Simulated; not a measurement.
A set of 12 reactions (group exchange), with CCSD(T)/CBS values in kJ/mol:

```
                                                              reaction      ΔE
       `CC[O][SbH][SiH3]` + `OC(F)Cl` → `[SiH3][SbH][Cl]` + `CCOC(O)F`   -94.6
                         `CCBC[SiH3]` + `CCNC` → `CCN[SiH3]` + `CCBCC`   -49.0
                     `BC[Te][SiH3]` + `OBO` → `OB(O)[Te][SiH3]` + `BC`   -25.1
                        `N=C[SiH](O)Br` + `BB` → `BB[SiH](O)C=N` + HBr   102.6
               `CCO[SiH2]C` + `Cc1cccnc1` → `Cc1ccncc1C` + `CCO[SiH3]`    35.0
`COC(=O)CC(=O)C(C)C` + `c1ccccc1` → `CC(C)C(=O)CC(=O)c1ccccc1` + CH₃OH    34.9
           `[GaH2][BH][SiH2]I` + `CCCl` → `Cl[BH][GaH2]` + `CC[SiH2]I`  -131.6
  `C[N]([SiH3])[ZnH]` + `FC1CC1` → `F[C@H]1C[C@@H]1[ZnH]` + `CN[SiH3]`    49.0
       `[CH3][Al]([NH2])[CH2]F` + CH₄ → `[CH3][Al]([CH3])[CH2]F` + NH₃   103.4
                           `CCBC[SiH3]` + `C=C` → `C=CBC[SiH3]` + `CC`   -21.4
                   `O[CH](Cl)[Zn][F]` + BH₃ → `B[CH](Cl)[Zn][F]` + H₂O  -145.8
                 `[CH3][GaH][CH2]Cl` + CH₄ → `[CH3][GaH][CH3]` + `CCl`     8.6
```

Gas-phase electronic energies from the program, PBE0-D4/def2-TZVP geometries. CCSD(T)/CBS is the MP2 limit (def2-TZVPP, def2-QZVPP) plus CCSD(T) − MP2 in def2-TZVPP, frozen cores. This one scheme is used for every species. DFT in def2-TZVPP. B3LYP here is the variant with VWN-RPA as its local correlation; programs differ in this. Elements past krypton have def2 core potentials. For Br, Ga, I, Sb, Te outer-core shells are correlated without core-valence functions, which leaves a few kJ/mol of doubt a bond. Scalar relativity is left out up to krypton. Each species was taken in one conformer, which may not be the lowest. Close contacts that the SMILES don't draw, and that count in the energies: Te···B 2.46 Å in `BC[Te][SiH3]`; I···B 2.59 Å in `[GaH2][BH][SiH2]I`; Cl···Ga 2.74 Å in `[CH3][GaH][CH2]Cl`.

**Question.** Give the mean, mean absolute and largest difference (level minus CCSD(T)/CBS, kJ/mol) for: r2SCAN-D4, PBE0-D4, B2PLYP, r2SCAN, PBE0, B3LYP, HF/def2-TZVPP, MP2/def2-TZVPP, CCSD/def2-TZVPP, CCSD(T)/def2-TZVPP, HF/def2-QZVPP, MP2/def2-QZVPP, MP2/CBS(def2), CCSD/CBS(def2). (Best estimate.)

**Answer.** Computed: 
```csv
level,mean,mean absolute,largest
r2SCAN-D4,0.8,3.5,-7.7
PBE0-D4,-1.2,4.4,-9.8
B2PLYP,0.3,4.5,13.0
r2SCAN,1.1,3.9,10.9
PBE0,-0.9,5.4,10.4
B3LYP,0.2,6.9,20.9
HF/def2-TZVPP,-3.1,17.6,-44.6
MP2/def2-TZVPP,-0.4,2.6,5.9
CCSD/def2-TZVPP,-1.4,3.7,-10.9
CCSD(T)/def2-TZVPP,-0.6,1.7,-5.1
HF/def2-QZVPP,-2.9,17.7,-44.8
MP2/def2-QZVPP,-0.1,3.2,8.9
MP2/CBS(def2),0.1,3.3,11.0
CCSD/CBS(def2),-0.9,3.0,-8.0
```

The largest T1 diagnostic in the set is 0.016, for `O[CH](Cl)[Zn][F]` (customary mark 0.02).

CCSD(T)/CBS is a level of theory with its own doubt, and the functionals carry their triple-zeta basis error, so these figures describe this set and don't rank the functionals.

Wall-clock times of runs on species here (2 to 28 atoms): PBE0-D4/def2-TZVPP single point (46 runs), 0.2 to 16 s each on 2 to 11 threads, plus one NVIDIA H100 GPU for 6 of the runs; CCSD(T)/def2-QZVPP single point (11 runs), 1.4 s to 4.8 min each on 2 threads, plus one NVIDIA H100 GPU for 3 of the runs; PBE0-D4/def2-TZVP relaxation (46 runs), 0.8 s to 7 min each on 2 to 11 threads, plus one NVIDIA H100 GPU for 6 of the runs; PBE0-D4/def2-TZVP vibrational analysis (35 runs), 0.8 s to 6.5 min each on 2 to 4 threads, plus one NVIDIA H100 GPU for one of the runs. They ran on various AMD EPYC, Arm Neoverse and Intel Xeon processors (where recorded). Some hosts and some GPUs were shared with other jobs. The program was a development build.
